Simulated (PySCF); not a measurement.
Work out the structure from these simulated measurements.

Formula: CH4GeNP.

| Item | Value |
| --- | --- |
| Rotational structure | rotational constants A, B, C: 5.960, 2.183, 1.651 GHz [PBE0-D3(BJ)/def2-SVP] |
| XPS | P2p3/2 137.1, C1s 291.7, N1s 405.1, P1s 2150.6 eV [ΔSCF SCAN, pcX-2 on the ionised atom, pcseg-1 elsewhere, spin-free X2C, 2p3/2 from a spin–orbit splitting computed afterwards within the 2p shell] |
| Dipole | 4.31 D [CAM-B3LYP/def2-SVPD] |
| Triplet | lowest triplet excitation (Tamm–Dancoff): 5.32 eV [TDA CAM-B3LYP/def2-SVPD] |
| UV, first state | lowest singlet excitation: 6.59 eV (188 nm, f = 0.224) [TDDFT CAM-B3LYP/def2-SVPD] |
| 13C NMR | chemical shifts (computed TMS as zero) by class: 122.3 (1 C) ppm [GIAO PBE0/pcSseg-1] |
| Polarisability | 73.4 au [CAM-B3LYP/def2-SVPD] |
| NMR, other nuclei | isotropic shieldings of nuclei other than C and H, by class: -109 (1 N), 597 (1 P), 1542 (1 Ge) ppm [GIAO PBE0/pcSseg-1] |

The electronic properties come from PySCF, for the isolated species, density fitting. Levels stand in brackets. One conformer (not necessarily the lowest) at the PBE0-D3(BJ)/def2-SVP geometry, without solvent, vibrations or thermal averaging. The calculation (core ionisation apart) is non-relativistic and has no spin–orbit coupling, an omission that weighs most on germanium. NMR values are class means; diastereotopic atoms form classes of their own.

Q: Propose a structure and show how it fits.

A: Numbering: `[N:1]#[C:2][GeH2:3][PH2:4]`. The one carbon: cyano carbon [C2] (122.3 ppm). The other shieldings belong to: -109 ppm, cyano nitrogen [N1]; 597 ppm, three-coordinate phosphorus [P4]; 1542 ppm, germanium bonded to C, P and 2 H [Ge3]. The core levels belong to: P2p3/2 137.1 eV, three-coordinate phosphorus [P4]; C1s 291.7 eV, cyano carbon [C2]; N1s 405.1 eV, cyano nitrogen [N1]; P1s 2150.6 eV, three-coordinate phosphorus [P4]. No core level of Ge was computed. The hole state at 405.1 eV has ⟨S²⟩ = 0.82 against 0.75, so that value is less sure. The hole state at 291.7 eV has ⟨S²⟩ = 0.83 against 0.75, so that value is less sure. By its constants the optimised geometry is an asymmetric top. Structure: `N#[C][GeH2][PH2]`. The assignments are read from this structure; whether some other isomer fits the data as well wasn't checked. NMR values of atoms bound to Ge lack the spin–orbit term that these neighbours bring.

The values belong to the conformer `[N:1]#[C:2][GeH2:3][PH2:4]`: H–P4–Ge3–C2 165°, H–P4–Ge3–C2 72°.

Timing: 4 timed runs behind this (inputs of 8 atoms) needed 8.4 to 25 s of wall time each, on one thread (processor not recorded). Among them: PBE0/pcSseg-1 NMR shielding, 8.4 s; TDDFT CAM-B3LYP/def2-SVPD, 24 s; PBE0-D3(BJ)/def2-SVP geometry optimisation, 25 s. This isn't a like-for-like benchmark.
